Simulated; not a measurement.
Values are calculated unless marked as measured or tabulated.
Species: Au2+. Configuration: [Xe] 4f14 5d9. Code: a radial shooting solver on a logarithmic mesh with Libxc functionals. Model: Dirac Kohn-Sham, PBEsol, spin-unpolarised, spherical densities, finite nucleus; open shells are shared between the two j in proportion to 2j + 1; Fermi nuclear charge, rms radius 5.4371 fm.

Normalised radial functions P(r) = r R(r) (large component), r in bohr:

r	4f5/2	4f7/2
0.001499	0.0000	0.0000
0.002309	0.0000	0.0000
0.003529	0.0000	0.0000
0.005436	0.0000	0.0000
0.008306	0.0001	0.0001
0.01279	0.0004	0.0003
0.01971	0.0017	0.0015
0.03012	0.0073	0.0065
0.04639	0.0295	0.0271
0.07088	0.1030	0.0970
0.1092	0.3094	0.2965
0.1668	0.7196	0.6992
0.257	1.2425	1.2217
0.3958	1.4517	1.4442
0.6049	1.1001	1.1091
0.9317	0.5107	0.5241
1.424	0.1355	0.1426
2.193	0.0165	0.0181
3.351	0.0007	0.0008
5.162	0.0000	0.0000

4f5/2: eigenvalue -104.78 eV, 0 radial nodes, <r> = 0.495 bohr, 90 % of the charge inside 0.796 bohr. 4f7/2: eigenvalue -100.97 eV, 0 radial nodes, <r> = 0.502 bohr, 90 % of the charge inside 0.807 bohr.

Cost: the calculation behind this took 0.15 s on one thread (processor not recorded).
